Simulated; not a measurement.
The numbers below are computed, except where a source is named.
Mean radius of the outermost occupied orbital (bohr) across the periodic table, neutral atoms in their NIST ground configurations, period by period with the f blocks last; some elements are not shown. Code: a radial shooting solver on a logarithmic mesh with Libxc functionals. Model: scalar-relativistic Kohn-Sham, r2SCAN, spin-polarised, spherical densities, finite nucleus; open shells are filled with parallel spins first (spin-orbit coupling, left out, can overturn this in heavy ions); meta-GGA in the generalised Kohn-Sham scheme; Fermi nuclear charge, rms radius of each element as measured or else 0.836 A^(1/3) + 0.57 fm.

He 0.936(1s)
Li 3.81(2s)  Be 2.62(2s)  B 2.24(2p)  C 1.73(2p)  N 1.41(2p)  O 1.35(2p)  F 1.13(2p)  Ne 0.974(2p)
Mg 3.18(3s)  Al 3.37(3p)  Si 2.73(3p)  P 2.31(3p)  S 2.12(3p)  Cl 1.86(3p)  Ar 1.66(3p)
K 4.97(4s)  Ca 4.08(4s)  Sc 3.86(4s)  Ti 3.71(4s)  V 3.59(4s)  Cr 3.28(4s)  Mn 3.40(4s)  Fe 3.16(4s)  Co 2.99(4s)  Ni 2.86(4s)  Cu 2.90(4s)  Zn 2.65(4s)  Ga 3.30(4p)  Ge 2.81(4p)  As 2.49(4p)  Se 2.33(4p)  Br 2.11(4p)  Kr 1.93(4p)
Rb 5.22(5s)  Sr 4.41(5s)  Zr 3.96(5s)  Nb 3.56(5s)  Mo 3.42(5s)  Tc 3.65(5s)  Ru 3.25(5s)  Rh 3.20(5s)  Pd 1.58(4d)  Ag 3.13(5s)  Cd 2.89(5s)  In 3.63(5p)  Sn 3.17(5p)  Sb 2.85(5p)  Te 2.70(5p)  I 2.48(5p)  Xe 2.30(5p)
Cs 5.69(6s)  Ba 4.89(6s)  Lu 3.76(6s)  Hf 3.63(6s)  Ta 3.53(6s)  W 3.45(6s)  Re 3.38(6s)  Os 3.16(6s)  Ir 3.00(6s)  Pt 2.86(6s)  Au 2.81(6s)  Hg 2.67(6s)  Tl 3.72(6p)  Pb 3.28(6p)  Bi 2.98(6p)  Po 2.85(6p)  At 2.63(6p)  Rn 2.47(6p)
Fr 5.49(7s)  Ra 4.82(7s)  Lr 5.04(7p)  Rf 3.41(7s)  Db 3.29(7s)  Sg 3.20(7s)  Bh 3.11(7s)  Hs 2.92(7s)
La 4.63(6s)  Ce 4.58(6s)  Pr 4.70(6s)  Pm 4.61(6s)  Sm 4.56(6s)  Eu 4.52(6s)  Gd 4.30(6s)  Dy 4.24(6s)  Ho 4.17(6s)  Er 4.10(6s)  Tm 4.04(6s)  Yb 3.98(6s)
Ac 4.50(7s)  Th 4.30(7s)  Pa 4.36(7s)  U 4.31(7s)  Np 4.26(7s)  Pu 4.41(7s)  Am 4.37(7s)  Cm 4.12(7s)  Bk 4.15(7s)  Cf 4.07(7s)  Es 4.00(7s)  Fm 3.93(7s)  Md 3.87(7s)  No 3.82(7s)

Cost: 103 timed runs behind this took 0.12 to 5.1 s of wall time each (median 0.32 s), on one thread (processor not recorded).
